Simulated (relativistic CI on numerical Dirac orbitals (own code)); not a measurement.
**What each ingredient does to the levels of Th²³⁺**

Base calculation: Dirac-Coulomb-Breit CI, orbitals from a KLI potential per configuration, a model potential for QED, unscaled Slater integrals.

CI space (outside the closed core [Kr] 4d10): 4f14 5s2 5p5, 4f14 5s 5p6, 4f14 5s2 5p4 5d, 4f14 5s 5p5 5d, 4f14 5s2 5p4 5f, 4f13 5s2 5p6, 4f14 5s 5p5 5f, 4f14 5s2 5p4 5g, 4f14 5p6 5d, 4f14 5s2 5p4 6s, 4f14 5s 5p4 5d2, 4f14 5s 5p5 5g, 4f14 5p5 5d2, 4f14 5p4 5d3, 4f14 5p4 5d2 5f, 4f13 5p6 5d2. Double excitations out of closed p, d and f shells are left out; levels of such configurations are missing from the list, as are those of other unlisted configurations, and high levels can miss mixing partners. These lack a partner that the ground configuration has and come out too high: 4f14 5s2 5p4 5g, 4f14 5s2 5p4 6s.

Variants: (1) QED terms removed. Shifts of the energy above 4f14 5s2 5p5 2P°_3/2, in cm⁻¹, for the lowest level and the first level of each name with at least 55 % of one term (blank where a level changes its place among those of its configuration and J or its character, or is not in the variant):

| Level | Base | Δ(1) |
| --- | --- | --- |
| 4f14 5s2 5p5 2P°_3/2 | 0 | 0 |
| 4f14 5s2 5p5 2P°_1/2 | 450869 | -176 |
| 4f14 5s2 5p4 5d 2D_3/2 | 802204 | +993 |
| 4f14 5s2 5p4 5d 4F_9/2 | 824960 | +817 |
| 4f14 5s 5p6 2S_1/2 | 986505 | +3692 |
| 4f14 5s2 5p4 5d 4D_1/2 | 1163320 | +829 |
| 4f14 5s2 5p4 5d 2G_7/2 | 1213428 | +822 |
| 4f14 5s2 5p4 5d 2G_9/2 | 1287958 | +640 |
| 4f13 5s2 5p6 2F°_7/2 | 1653667 | -1607 |
| 4f14 5s 5p5 5d 4P°_1/2 | 1699883 | +5720 |
| 4f13 5s2 5p6 2F°_5/2 | 1730208 | -1560 |
| 4f14 5s 5p5 5d 4F°_9/2 | 1751848 | +3774 |
| 4f14 5s2 5p4 6s 4P_5/2 | 1809132 | -1639 |
| 4f14 5s2 5p4 5f 4G°_11/2 | 1821152 | +834 |
| 4f14 5s2 5p4 6s 2P_3/2 | 1822252 | -1638 |
| 4f14 5s2 5p4 6s 2S_1/2 | 1859456 | -1639 |

At this charge energies of transitions that change n are usually good to better than 1 %, and those within a shell (Δn = 0) to a few per cent.

Ionisation energy from the two ground configurations alone: base 661.102 eV. The NIST ASD value (theoretical) is 680 eV. The gap of more than 2 % comes from missing correlation, or from a tabulated value that is itself an estimate.

LS names give the leading component of a level, which can be under half, so a name can repeat, a term be missing and a line seem to break the LS rules.

Time and hardware: of two timed runs behind this, the shorter took 1.8 s of wall time and the longer 2.1 s, on one thread of Arm Neoverse V2. The hosts were shared, so the times are rough.
